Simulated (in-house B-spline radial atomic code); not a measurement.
Ionisation energies along the 26-electron series, configuration [Ar] 3d8, as differences of self-consistent energies. NIST's values go from ground level to ground level; the uncertainty of those that are theory runs from under 0.1 % in few-electron ions to several per cent in heavy many-electron ones. Computed with a radial B-spline atomic code at the basis-set limit: non-relativistic Hartree-Fock, average of the configuration, point nuclei.

For ions that NIST doesn't list, the configuration is carried over from the isoelectronic series.

This level leaves out relativity, spin-orbit splitting included, which matters for heavy ions.

```
  ion  configuration after  ionisation energy (eV)  IE/(q+1)² (eV)  -ε less Coulomb ΔSCF (eV)  tabulated value (eV)    tabulated kind  computed minus tabulated (eV)
Pu68+             [Ar] 3d7                  8206.0          1.7236                     3.4271                  8170  tabulated theory                             36
Am69+             [Ar] 3d7                  8431.5          1.7207                     3.4279                  8390  tabulated theory                             42
Cm70+             [Ar] 3d7                  8660.1          1.7179                     3.4287                  8620  tabulated theory                             40
Bk71+             [Ar] 3d7                  8891.7          1.7152                     3.4294                  8850  tabulated theory                             42
Cf72+             [Ar] 3d7                  9126.3          1.7126                     3.4302                  9090  tabulated theory                             36
Es73+             [Ar] 3d7                       ?               ?                          ?                     ?  tabulated theory                              ?
Fm74+             [Ar] 3d7                  9604.6          1.7075                     3.4316                  9570  tabulated theory                             35
Md75+             [Ar] 3d7                  9848.3           1.705                     3.4323                  9810  tabulated theory                             38
No76+             [Ar] 3d7                 10095.0          1.7027                      3.433                 10060  tabulated theory                             35
Lr77+             [Ar] 3d7                 10344.8          1.7003                     3.4337                 10310  tabulated theory                             35
Rf78+             [Ar] 3d7                 10597.5           1.698                     3.4343                 10560  tabulated theory                             38
Db79+             [Ar] 3d7                       ?               ?                          ?                     ?  tabulated theory                              ?
Sg80+             [Ar] 3d7                 11112.1          1.6937                     3.4356                 11080  tabulated theory                             32
Bh81+             [Ar] 3d7                 11374.0          1.6916                     3.4363                 11340  tabulated theory                             34
Hs82+             [Ar] 3d7                       ?               ?                          ?                     ?  tabulated theory                              ?
Mt83+             [Ar] 3d7                 11906.7          1.6875                     3.4375                 11870  tabulated theory                             37
Ds84+             [Ar] 3d7                 12177.7          1.6855                     3.4381                 12140  tabulated theory                             38
Rg85+             [Ar] 3d7                 12451.6          1.6836                     3.4386                     -                 -                              -
Cn86+             [Ar] 3d7                 12728.6          1.6817                     3.4392                     -                 -                              -
Fl88+             [Ar] 3d7                 13291.6           1.678                     3.4403                     -                 -                              -
Mc89+             [Ar] 3d7                 13577.6          1.6763                     3.4409                     -                 -                              -
Lv90+             [Ar] 3d7                 13866.7          1.6745                     3.4414                     -                 -                              -
Ts91+             [Ar] 3d7                 14158.8          1.6728                     3.4419                     -                 -                              -
Og92+             [Ar] 3d7                 14453.9          1.6712                     3.4424                     -                 -                              -
```

(1) Fill in the row of Es73+.

(2) Fill in the row of Db79+.

(3) Fill in the row of Hs82+.

Answers

(1) ionisation energy (eV): 9363.9; IE/(q+1)² (eV): 1.71; -ε less Coulomb ΔSCF (eV): 3.4309; tabulated value (eV): 9330; computed minus tabulated (eV): 34.

(2) ionisation energy (eV): 10853.3; IE/(q+1)² (eV): 1.6958; -ε less Coulomb ΔSCF (eV): 3.435; tabulated value (eV): 10820; computed minus tabulated (eV): 33.

(3) ionisation energy (eV): 11638.9; IE/(q+1)² (eV): 1.6895; -ε less Coulomb ΔSCF (eV): 3.4369; tabulated value (eV): 11610; computed minus tabulated (eV): 29.

Cost: 48 timed runs behind this took 0.03 to 0.06 s of wall time each (median 0.05 s), on one thread (processor not recorded).
